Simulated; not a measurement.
A made-up structure of C3HSi, doublet:

```
atom    x (Å)    y (Å)    z (Å)
  C1  -2.8061  -0.0292   1.1750
 Si2  -1.5464   1.0273   0.0359
  C3   0.2547   0.1324  -0.1831
  C4   1.5019  -0.3456  -0.4172
  H5   2.5958  -0.7850  -0.6105
```

It is relaxed with PBE-D4/def2-SVP and then PBE0-D4/def2-TZVP. Atoms count as bonded within 1.22 times the sum of their covalent radii (H–H: 0.88 Å). The end point is not checked to be a true minimum.

Problem. Does its bonding change? (Judge from chemistry; the calculation decides.)

Solution. Computed: No: no bond forms or breaks.

Where it ends: The first stage lowers the energy by 1.47 eV in 8 steps. It ends as C₃HSi ([C][Si][C][CH]):
```
5
angstrom
C -2.5026 -0.0254 1.0480
Si -1.3798 0.9210 0.0314
C 0.2260 0.1178 -0.1665
C 1.3397 -0.3101 -0.3722
H 2.3168 -0.7033 -0.5406
```

Labels in which every atom is bracketed show which atoms are joined, not bond orders.

For scale, one of the runs: PBE0-D4/def2-TZVP relaxation, 136 basis functions, launched by `dft run in.yaml --threads 2 --pin off --events-out ev --progress --plain --max-ram 4352MiB`. The run took about 2.1 min on 2 CPU threads of an Arm Neoverse V1 (shared host).
